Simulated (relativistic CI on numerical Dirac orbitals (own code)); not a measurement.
# Sensitivity of the levels of Rf XLI to α and to the nuclear radius

Computed by Dirac-Coulomb-Breit CI, separate exchange-only KLI orbitals for each configuration, derivatives by finite differences, unscaled Slater integrals, QED left out (own radial code, finite nucleus).

Configuration list (outside the closed core [Kr] 4d10 4f14): 5s²5p², 5s5p³, 5s²5p5d, 5p⁴, 5s²5d², 5s²5p5f, 5s5p²5d, 5s5p²5f. Levels of other configurations are missing.

With x = (α/α₀)² − 1 an excitation energy changes as ω = ω₀ + qx; K = 2q/ω₀ is the relative enhancement. Terms are leading LS components, so labels can repeat. The field-shift factor is F = δν/δ⟨r²⟩ for the transition from the lowest level.

Lowest level 5s²5p² ³P0.

```csv
Level,ω₀ (cm⁻¹),q (cm⁻¹),K,F (GHz/fm²)
5s²5p² ³P1,1275998,2.076e+06,3.25,-2350
5s²5p² ¹D2,1302684,2.071e+06,3.18,-2340
5s5p³ ³P°2,2043639,2.298e+06,2.25,-13700
5s5p³ ³D°1,2142204,2.28e+06,2.13,-13300
5s²5p5d ³F°2,2440152,2.145e+06,1.76,-2250
5s²5p5d ³D°1,2557480,2.124e+06,1.66,-2570
5s²5p² ³P2,2600432,4.15e+06,3.19,-4750
5s²5p² ¹S0,2660460,4.151e+06,3.12,-4750
5s²5p5d ³P°2,2734825,2.399e+06,1.75,-2430
5s²5p5d ³F°3,2737134,2.396e+06,1.75,-2250
5s5p²5d ³D1,3208877,2.38e+06,1.48,-13700
5s5p²5d ³D2,3232964,2.379e+06,1.47,-13700
5s5p³ ³D°2,3289808,4.339e+06,2.64,-15900
5s5p³ ³D°3,3352983,4.351e+06,2.6,-15800
5s5p³ ³P°0,3389151,4.344e+06,2.56,-15700
5s5p³ ³P°1,3446106,4.358e+06,2.53,-15700
5s5p³ ¹D°2,3452982,4.329e+06,2.51,-15400
5s5p³ ³S°1,3460473,4.333e+06,2.5,-15800
5s5p²5d ³D3,3484388,2.623e+06,1.51,-13600
5s5p²5d ³F2,3534458,2.617e+06,1.48,-13700
5s²5p5d ³D°2,3820887,4.209e+06,2.2,-5060
5s²5p5d ³P°0,3834062,4.211e+06,2.2,-4840
5s²5p5d ³F°3,3834901,4.207e+06,2.19,-4600
```

At this charge energies of transitions that change n are usually good to better than 1 %, and those within a shell (Δn = 0) to a few per cent.
